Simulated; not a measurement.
Ionisation ladder of lawrencium, from Lr to Lr8+. Each ion is in the ground configuration listed by NIST, and IE = E(next ion) - E(this ion). Method: scalar-relativistic Kohn-Sham, r2SCAN, spin-polarised, spherical densities, finite nucleus; open shells are filled with parallel spins first (spin-orbit coupling, left out, can overturn this in heavy ions); meta-GGA in the generalised Kohn-Sham scheme; Fermi nuclear charge, rms radius 5.95 fm (estimated from 0.836 A^(1/3) + 0.57 fm); computed with a radial shooting solver on a logarithmic mesh with Libxc functionals.

| species | configuration | IE, Delta-SCF (eV) | <r> HOMO (bohr) | IE, NIST (eV) | kind | error (eV) |
|---|---|---|---|---|---|---|
| Lr | [Rn] 5f14 7s2 7p1 | 4.003 | 5.04 | 4.96 | exp. | -0.957 |
| Lr+ | [Rn] 5f14 7s2 | 14.219 | 3.21 | 14.54 | theory | -0.321 |
| Lr2+ | [Rn] 5f14 7s1 | 21.637 | 3.00 | 21.80 | theory | -0.163 |
| Lr3+ | [Rn] 5f14 | 46.298 | 0.979 | 43.6 | semi-emp. | +2.698 |
| Lr4+ | [Rn] 5f13 | 64.109 | 0.951 | 56 | theory | +8.109 |
| Lr5+ | [Rn] 5f12 | 83.026 | 0.926 | 80 | theory | +3.026 |
| Lr6+ | [Rn] 5f11 | 102.92 | 0.905 | 96 | theory | +6.9 |
| Lr7+ | [Rn] 5f10 | 123.68 | 0.885 | 121 | theory | +2.7 |
| Lr8+ | [Rn] 5f9 | 145.25 | 0.868 | 143 | theory | +2.2 |

Reference values: NIST Atomic Spectra Database (exp. = measured, semi-emp. = semi-empirical, theory = theoretical value adopted there). The ionisation energy per charge of the ion left behind rises most, in proportion, at Lr+ ([Rn] 5f14 7s2), from 4.003 to 7.110 eV. Open shells are spherical and high-spin; term and fine-structure splittings are not resolved. Spin-orbit splitting is averaged out at the scalar-relativistic level.

Run times: 10 timed runs behind this took 0.22 to 3.5 s of wall time each (median 0.27 s), on one thread (processor not recorded).
